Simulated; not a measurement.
Reactions of `C[C](F)(Cl)[GeH3]`.

Gas-phase electronic energies from the program, PBE0-D4/def2-TZVP geometries. CCSD(T)/CBS is the MP2 limit (def2-TZVPP, def2-QZVPP) plus CCSD(T) − MP2 in def2-TZVPP, frozen cores. This one scheme is used for every species. For Ge outer-core shells are correlated without core-valence functions, which leaves a few kJ/mol of doubt a bond. Scalar relativity is left out up to krypton. Each species was taken in one conformer, which may not be the lowest.

(1) Order these by ΔE at CCSD(T)/CBS, lowest first. (Best estimate.)
A. `C[C](F)(Cl)[GeH3]` + H₂ → `CC(F)Cl` + GeH₄
B. `C[C](F)(Cl)[GeH3]` → `C[CH2][GeH]([F])[Cl]`
C. `C[C](F)(Cl)[GeH3]` + HCl → `CC(F)(Cl)Cl` + GeH₄
D. `C[C](F)(Cl)[GeH3]` + H–F → `C[C](F)(F)[GeH3]` + HCl
E. `C[C](F)(Cl)[GeH3]` → `C[CH](Cl)[GeH2][F]`
F. `C[C](F)(Cl)[GeH3]` + `C[SiH2]N` → `C[SiH2][NH][GeH3]` + `CC(F)Cl`
G. `C[C](F)(Cl)[GeH3]` + `C=N` → `C=[N][GeH3]` + `CC(F)Cl`

Largest T1 diagnostic: 0.013, for `C=[N][GeH3]`.

## Answers

(1) B (-68.8 kcal/mol), E (-33.8 kcal/mol), A (-11.5 kcal/mol), F (-9.5 kcal/mol), G (-6.2 kcal/mol), D (+0.9 kcal/mol), C (+9.0 kcal/mol).

Wall-clock times of runs on species here (2 to 13 atoms): CCSD(T)/def2-QZVPP single point (5 runs), 0.15 to 33 s each on 2 threads; PBE0-D4/def2-TZVP vibrational analysis (10 runs), 0.15 s to 2.9 min each on 2 to 4 threads. They ran on various Arm Neoverse and Intel Xeon processors (where recorded). Some hosts were shared, and the program was a development build.
